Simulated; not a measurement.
Reactions of CHClFGeN (`N#[C][GeH]([F])[Cl]`).

Gas-phase electronic energies from the program, PBE0-D4/def2-TZVP geometries. CCSD(T)/CBS adds triple-zeta CCSD(T) − MP2 to the extrapolated MP2 energy (def2 sets, frozen cores). This one scheme is used for every species, atoms too. Open shells (•) are unrestricted, without spin–orbit coupling. def2 core potentials past Kr. For Ge, I outer-core shells are correlated without core-valence functions, so the limit isn't a true one: a few kJ/mol of doubt a bond, and 10 to 20 or more in all where bonds break to atoms. Scalar relativity is left out up to krypton. Each species was taken in one conformer, which may not be the lowest.

| reaction | HF/CBS(def2) (kcal/mol) | MP2/CBS(def2) (kcal/mol) | CCSD(T)/CBS(def2) (kcal/mol) |
| --- | --- | --- | --- |
| `N#[C][GeH]([F])[Cl]` + CH₃OH → `C[O][GeH]([F])[Cl]` + `C#N` | -9.2 | -8.8 | -8.8 |
| `N#[C][GeH]([F])[Cl]` + `N=C=O` → `O=C=[N][GeH]([F])[Cl]` + `C#N` | -13.3 | -11.3 | -10.8 |
| `N#[C][GeH]([F])[Cl]` + `C=C(O)BF` → `N#[C][GeH]([F])[F]` + `C=C(O)BCl` | 15.0 | 12.4 | 13.0 |
| `N#[C][GeH]([F])[Cl]` + `C[SiH](N)N` → `C[SiH](N)NC#N` + `[F][GeH2][Cl]` | 6.7 | 9.5 | 9.2 |
| `N#[C][GeH]([F])[Cl]` + H• → `N#[C][Ge]([F])[Cl]`• + H₂ | -12.4 | -15.1 | -18.0 |
| `N#[C][GeH]([F])[Cl]` + `NB(F)F` → `[NH2][GeH]([F])[Cl]` + `N#CB(F)F` | 17.4 | 15.5 | 15.7 |
| `N#[C][GeH]([F])[Cl]` + `C=N[SiH2]C` → `C=[N][GeH]([F])[Cl]` + `C[SiH2]C#N` | -3.6 | -4.8 | -4.8 |
| `N#[C][GeH]([F])[Cl]` + `CCCC` → `[F][GeH2][Cl]` + `CCC(C)C#N` | 1.3 | 1.1 | 1.4 |
| `N#[C][GeH]([F])[Cl]` + HI → `[F][GeH]([Cl])[I]` + `C#N` | -16.9 | -19.6 | -17.9 |
| `N#[C][GeH]([F])[Cl]` + `C=C(O)NC` → `C[NH][GeH]([F])[Cl]` + `C=C(O)C#N` | -2.1 | -4.0 | -4.3 |

Largest T1 diagnostic: 0.018, for `N=C=O`.

Wall times of runs on species here (2 to 15 atoms): PBE0-D4/def2-TZVP relaxation (26 runs), 0.15 s to 1.7 min each on 2 to 4 threads, plus one NVIDIA H100 GPU for 2 of the runs; PBE0-D4/def2-TZVP vibrational analysis (25 runs), 0.15 s to 4.7 min each on 2 to 4 threads, plus one NVIDIA H100 GPU for 2 of the runs. They ran on various AMD EPYC, Arm Neoverse and Intel Xeon processors (where recorded). Some hosts and some GPUs were shared with other jobs. The program was a development build.
